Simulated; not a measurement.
Gas-phase electronic energies from the program, PBE0-D4/def2-TZVP geometries. CCSD(T)/CBS is the MP2 limit (def2-TZVPP, def2-QZVPP) plus CCSD(T) − MP2 in def2-TZVPP, frozen cores. This one scheme is used for every species. Functionals use def2-TZVPP. HSE06 is defined as in plane-wave codes. For Ge outer-core shells are correlated without core-valence functions, which leaves a few kJ/mol of doubt a bond. Scalar relativity is left out up to krypton. One conformer a species, not always the lowest.

Consider the hydrogenolysis of a Ge–Cl bond: `C[CH2][GeH2][Cl]` + H₂ → `C[CH2][GeH3]` + HCl.

Q: Is it downhill or uphill in electronic energy at CCSD(T)/CBS, and by how much? (An estimate is asked.)

A: The calculation gave: Uphill: ΔE = +62.0 kJ/mol.

Q: What do these levels give: PBE-D4, BHLYP-D4, ωB97X-V, BLYP, PBE0, r2SCANh, r2SCAN0, HSE06, BHLYP, HF/def2-TZVPP, CCSD/def2-TZVPP, HF/CBS(def2)? (Estimate.)

A: The calculation gave: PBE-D4 63.0, BHLYP-D4 64.8, ωB97X-V 63.0, BLYP 56.5, PBE0 57.9, r2SCANh 64.5, r2SCAN0 63.4, HSE06 58.3, BHLYP 57.5, HF/def2-TZVPP 56.8, CCSD/def2-TZVPP 56.0, HF/CBS(def2) 56.5 kJ/mol.

Largest T1 diagnostic among the species: 0.010.

Leaving LDA and LC-ωPBE aside and taking each functional with its dispersion term where it has one, the values, not all of them listed here, spread over 7.3 kJ/mol, from CAM-B3LYP-D4 to r2SCAN-D4. LDA lies −4.4 kJ/mol from PBE without D4. At CCSD(T), def2-SVP lies −12.7 kJ/mol from the extrapolated value and def2-TZVPP −3.0 kJ/mol. The D4 term adds +7.7 kJ/mol with B3LYP and +4.2 kJ/mol with PBE0; it sums over pairs of atoms, weighted by their polarisabilities, and B3LYP, whose exchange is more repulsive, gets the larger term.

B3LYP here is the variant with VWN-RPA as its local correlation; programs differ in this.

Wall-clock times of runs on species here (2 to 11 atoms): CCSD(T)/def2-QZVPP single point (3 runs), 0.15 to 23 s each on 2 threads, plus one NVIDIA H100 GPU for one of the runs; CAM-B3LYP-D4/def2-TZVPP single point (4 runs), 0.1 to 3.4 s each on 2 to 4 threads; wB97X-V/def2-TZVPP single point (4 runs), 0.15 to 7.5 s each on 2 to 4 threads; PBE0-D4/def2-TZVP vibrational analysis (4 runs), 0.15 s to 2.3 min each on 2 to 4 threads. They ran on AMD EPYC 7R13 or Arm Neoverse V2 (where recorded). Some hosts and some GPUs were shared, so the times are rough. The program was a development build.
